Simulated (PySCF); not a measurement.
The PySCF input:
```python
from pyscf import gto, scf, dft

mol = gto.M(
    atom='''
C    -0.57309101    0.08399228    0.11214081
F     0.70399105   -0.11149350   -0.09491786
H    -0.84497230   -0.07079984    1.16789950
H    -0.87922493    1.08154650   -0.33862623
H    -1.17317612   -0.51125881   -0.64785744
''',
    basis='sto-3g',
    charge=1,
    spin=1,
    verbose=4,
)

mf = dft.UKS(mol)
mf.xc = 'm062x'
mf.kernel()
mf.analyze()
```

Task: What HOMO energy does PySCF with M062X/STO-3G give?

Result: -19.91 eV

Task: Give the total energy at the level M062X/STO-3G.

Result: -137.4161 Eh

Task: Predict the <S^2> from M062X/STO-3G.

Result: 0.753

Task: Give the number of basis functions at the level M062X/STO-3G.

Result: 13

Task: Predict the nuclear repulsion energy from M062X/STO-3G.

Result: 38.3398 Eh

These values belong to the state on which the SCF converged, which isn't shown to be the lowest.
